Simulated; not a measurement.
## What each rung costs, and what it gives

Saddle point of CH$_{5}$FOZn, singlet (CH₄OZn ([CH3][Zn][OH]) + HF → ZnHOF ([OH][Zn][F]) + CH₄; bonds formed: Zn1–F5, C2–H4; bonds broken: Zn1–C2, H4–F5), PBE0-D4/def2-TZVP structure:

```json
{"atom": "Zn1", "x (Å)": "-0.1370", "y (Å)": "-0.5178", "z (Å)": "-0.6691"}
{"atom": "C2", "x (Å)": "0.3122", "y (Å)": "0.4907", "z (Å)": "1.1254"}
{"atom": "O3", "x (Å)": "-0.1181", "y (Å)": "-2.0766", "z (Å)": "-1.5319"}
{"atom": "H4", "x (Å)": "-0.2379", "y (Å)": "1.1394", "z (Å)": "0.0281"}
{"atom": "F5", "x (Å)": "-0.6975", "y (Å)": "1.4019", "z (Å)": "-1.0490"}
{"atom": "H6", "x (Å)": "1.3665", "y (Å)": "0.2105", "z (Å)": "1.1884"}
{"atom": "H7", "x (Å)": "0.2538", "y (Å)": "1.5071", "z (Å)": "1.5314"}
{"atom": "H8", "x (Å)": "-0.2789", "y (Å)": "-0.1309", "z (Å)": "1.8021"}
{"atom": "H9", "x (Å)": "-0.4631", "y (Å)": "-2.0243", "z (Å)": "-2.4253"}
```

Barriers are electronic and count from the start structure reached by relaxing down the imaginary mode.

Program: an electronic-structure code. Basis: as named in each row. Cores are frozen in the correlated methods. The 3s and 3p shells of Cu and Zn are frozen; filled d shells are correlated. B3LYP uses VWN-RPA correlation. Extrapolation: Hartree–Fock as exp(−7.88 √X), correlation as X^−2.97.

Times are rough, for one single point on 8 threads of a shared host (Oxide Virtual Turin-like).

The estimate by CCSD(T) at an estimated basis limit (MP2 extrapolated from triple and quadruple zeta, plus CCSD(T) − MP2 in triple zeta) is 16.77 kcal/mol.

```tsv
method	basis	time (s)	barrier (kcal/mol)	method less estimate
SPW92	def2-SVP	under 1	3.18	-13.59
B3LYP-D4	6-31G	1	7.70	-9.07
HF	STO-3G	1	48.87	32.10
PBE-D4	def2-SVP	1	8.53	-8.24
SPW92	def2-TZVPP	1	8.41	-8.37
PBE0-D4	def2-SVP	1	11.13	-5.64
BLYP-D4	def2-TZVPP	1	16.17	-0.60
PBE-D4	def2-TZVPP	2	13.61	-3.17
B3LYP-D4	def2-TZVPP	2	16.96	0.18
BHLYP-D4	def2-TZVPP	2	18.29	1.51
r2SCAN-D4	def2-TZVPP	2	13.53	-3.24
PBE0-D4	def2-TZVPP	2	15.11	-1.66
CAM-B3LYP-D4	def2-TZVPP	2	16.26	-0.51
r2SCAN0-D4	def2-TZVPP	2	14.87	-1.90
PBE-D4	STO-3G	3	8.49	-8.28
wB97M-V	def2-SVP	3	12.61	-4.16
CCSD(T)	def2-SVP	3	14.97	-1.80
RPA on PBE	def2-TZVPP	3	17.75	0.97
wB97X-V	def2-TZVPP	4	16.22	-0.56
B2PLYP	def2-TZVPP	4	17.35	0.57
PBE-QIDH	def2-TZVPP	4	16.23	-0.55
B97M-V	def2-TZVPP	4	16.79	0.02
wB97M-V	def2-TZVPP	4	16.87	0.10
MP2	def2-QZVPP	10	17.33	0.56
CCSD(T)	def2-TZVPP	51	17.53	0.75
```

All methods are single points on the PBE0-D4 structures.

No T1 diagnostic of these runs exceeds 0.017.

Labels in which every atom is bracketed show which atoms are joined, not bond orders.
